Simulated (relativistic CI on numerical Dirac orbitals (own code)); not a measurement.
**Inner-shell lines of Bh⁸⁵⁺**

These numbers are calculated, not measured: Dirac-Coulomb-Breit CI, orbitals from a KLI potential per configuration, model QED (radiative potential, 1s self-energy scaled to tabulated hydrogen-like ionisation energies), unscaled Slater integrals (own radial code, finite nucleus).

CI space (outside the closed core 1s2 2s2 3s2 3p6): 2p⁶3d⁴, 2p⁵3d⁵, 2p⁵3d⁴4s. Levels of other configurations are missing.

The table holds the strongest lines. The upper levels have an inner-shell vacancy. Auger decay, open to those above the ionisation limit, is not computed, and radiative decays to configurations outside the model are missing too. Absolute energies can be off by a few tenths of a per cent, so close lines can change order. LS names give the leading component, which can be well under half, for lower levels too. Brackets number the levels in order of energy.

| E (eV) | Upper | Lower | A (s⁻¹) | gA (s⁻¹) |
| --- | --- | --- | --- | --- |
| 19627.1 | 2p⁵3d⁵ ³H°6 [146] | 2p⁶3d⁴ ³H6 [22] | 5.07e+15 | 6.60e+16 |
| 19632.5 | 2p⁵3d⁵ ³H°6 [103] | 2p⁶3d⁴ ¹I6 [11] | 4.15e+15 | 5.39e+16 |
| 19632.8 | 2p⁵3d⁵ ³G°5 [150] | 2p⁶3d⁴ ³G5 [23] | 4.37e+15 | 4.81e+16 |
| 19636.4 | 2p⁵3d⁵ ¹G°4 [163] | 2p⁶3d⁴ ¹G4 [28] | 6.37e+15 | 5.73e+16 |
| 19638.2 | 2p⁵3d⁵ ³G°5 [107] | 2p⁶3d⁴ ³H5 [10] | 7.69e+15 | 8.46e+16 |
| 19640.5 | 2p⁵3d⁵ ³F°4 [130] | 2p⁶3d⁴ ³F4 [17] | 6.81e+15 | 6.13e+16 |
| 19640.6 | 2p⁵3d⁵ ³F°3 [69] | 2p⁶3d⁴ ³F3 [5] | 7.55e+15 | 5.29e+16 |
| 19642.0 | 2p⁵3d⁵ ³H°6 [111] | 2p⁶3d⁴ ¹I6 [11] | 5.55e+15 | 7.22e+16 |
| 19642.8 | 2p⁵3d⁵ ³F°3 [64] | 2p⁶3d⁴ ¹G4 [3] | 8.05e+15 | 5.64e+16 |
| 19646.5 | 2p⁵3d⁵ ³F°3 [165] | 2p⁶3d⁴ ³F3 [29] | 7.86e+15 | 5.50e+16 |
| 19647.0 | 2p⁵3d⁵ ¹G°4 [65] | 2p⁶3d⁴ ¹G4 [3] | 9.29e+15 | 8.36e+16 |
| 19647.4 | 2p⁵3d⁵ ³D°2 [71] | 2p⁶3d⁴ ³F3 [5] | 9.33e+15 | 4.66e+16 |
| 19649.5 | 2p⁵3d⁵ ³F°3 [166] | 2p⁶3d⁴ ¹G4 [28] | 6.55e+15 | 4.58e+16 |
| 19654.6 | 2p⁵3d⁵ ³F°3 [124] | 2p⁶3d⁴ ³G4 [14] | 6.66e+15 | 4.66e+16 |
| 19654.8 | 2p⁵3d⁵ ³G°4 [117] | 2p⁶3d⁴ ³H5 [10] | 8.59e+15 | 7.73e+16 |
| 19657.4 | 2p⁵3d⁵ ³F°2 [118] | 2p⁶3d⁴ ⁵D3 [9] | 9.58e+15 | 4.79e+16 |
| 19657.4 | 2p⁵3d⁵ ¹H°5 [119] | 2p⁶3d⁴ ¹I6 [11] | 7.52e+15 | 8.27e+16 |
| 19658.5 | 2p⁵3d⁵ ³D°3 [133] | 2p⁶3d⁴ ³F4 [17] | 9.71e+15 | 6.80e+16 |
| 19661.4 | 2p⁵3d⁵ ³D°3 [173] | 2p⁶3d⁴ ³F4 [32] | 1.10e+16 | 7.68e+16 |
| 19662.2 | 2p⁵3d⁵ ³F°4 [158] | 2p⁶3d⁴ ³G5 [23] | 9.35e+15 | 8.41e+16 |
| 19666.7 | 2p⁵3d⁵ ³G°5 [159] | 2p⁶3d⁴ ³H6 [22] | 1.10e+16 | 1.21e+17 |
| 19670.5 | 2p⁵3d⁵ ³D°3 [157] | 2p⁶3d⁴ ⁵D4 [20] | 8.08e+15 | 5.65e+16 |
| 27552.0 | 2p⁵3d⁵ ³F°4 [423] | 2p⁶3d⁴ ³F4 [17] | 5.36e+15 | 4.82e+16 |
| 27565.5 | 2p⁵3d⁵ ³H°6 [413] | 2p⁶3d⁴ ¹I6 [11] | 4.59e+15 | 5.96e+16 |
| 27569.5 | 2p⁵3d⁵ ³D°3 [410] | 2p⁶3d⁴ ¹G4 [3] | 7.60e+15 | 5.32e+16 |
| 27588.5 | 2p⁵3d⁵ ³H°6 [444] | 2p⁶3d⁴ ³G5 [23] | 3.59e+15 | 4.67e+16 |
| 27590.3 | 2p⁵3d⁵ ³H°6 [444] | 2p⁶3d⁴ ³H6 [22] | 8.13e+15 | 1.06e+17 |
| 27592.1 | 2p⁵3d⁵ ³G°5 [421] | 2p⁶3d⁴ ¹I6 [11] | 8.47e+15 | 9.31e+16 |
| 27593.2 | 2p⁵3d⁵ ³F°4 [445] | 2p⁶3d⁴ ³G5 [23] | 5.51e+15 | 4.96e+16 |
| 27593.9 | 2p⁵3d⁵ ³F°4 [458] | 2p⁶3d⁴ ¹G4 [28] | 6.77e+15 | 6.09e+16 |
| 27595.0 | 2p⁵3d⁵ ¹F°3 [452] | 2p⁶3d⁴ ³D3 [26] | 6.88e+15 | 4.81e+16 |
| 27596.9 | 2p⁵3d⁵ ³G°5 [442] | 2p⁶3d⁴ ⁵D4 [20] | 4.51e+15 | 4.96e+16 |
| 27601.5 | 2p⁵3d⁵ ³G°5 [472] | 2p⁶3d⁴ ³F4 [32] | 6.83e+15 | 7.51e+16 |
| 27607.4 | 2p⁵3d⁵ ³D°3 [477] | 2p⁶3d⁴ ³P2 [33] | 6.71e+15 | 4.70e+16 |
| 27611.0 | 2p⁵3d⁵ ³F°4 [474] | 2p⁶3d⁴ ³F4 [32] | 6.16e+15 | 5.54e+16 |

The calculation behind this took 2.3 s (wall time) on one thread (processor not recorded).
